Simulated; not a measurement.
All-electron atom: Xe in [Xe]. All-electron calculation, Dirac Kohn-Sham, RPBE, spin-unpolarised, spherical densities, finite nucleus; Fermi nuclear charge, rms radius 4.7859 fm. Program: a radial shooting solver on a logarithmic mesh with Libxc functionals.

Normalised radial functions P(r) = r R(r) (large component), r in bohr:

| r | 4p3/2 | 4d3/2 |
|---|---|---|
| 0.0009264 | 0.0008 | 0.0000 |
| 0.001427 | 0.0018 | 0.0000 |
| 0.002198 | 0.0042 | 0.0000 |
| 0.003359 | 0.0092 | 0.0001 |
| 0.005173 | 0.0205 | 0.0004 |
| 0.007969 | 0.0443 | 0.0013 |
| 0.01227 | 0.0919 | 0.0041 |
| 0.01891 | 0.1783 | 0.0124 |
| 0.02889 | 0.3085 | 0.0356 |
| 0.0445 | 0.4531 | 0.0964 |
| 0.06855 | 0.4760 | 0.2298 |
| 0.1056 | 0.1636 | 0.4498 |
| 0.1626 | -0.4622 | 0.6400 |
| 0.2505 | -0.7126 | 0.4770 |
| 0.3828 | 0.1076 | -0.2378 |
| 0.5897 | 1.1960 | -1.0412 |
| 0.9083 | 1.0930 | -1.0879 |
| 1.399 | 0.3635 | -0.5319 |
| 2.155 | 0.0417 | -0.1228 |
| 3.293 | 0.0012 | -0.0114 |
| 5.072 | 0.0000 | -0.0003 |
| 7.813 | 0.0000 | 0.0000 |

4p3/2: eigenvalue -137.40 eV, 2 radial nodes at r = 0.120, 0.369 bohr, <r> = 0.774 bohr, 90 % of the charge inside 1.13 bohr. 4d3/2: eigenvalue -60.466 eV, 1 radial node at r = 0.341 bohr, <r> = 0.870 bohr, 90 % of the charge inside 1.32 bohr.

Timing: the run behind this took 0.17 s of wall time on one thread of Intel Xeon Platinum 8375C. The host was shared with other jobs.
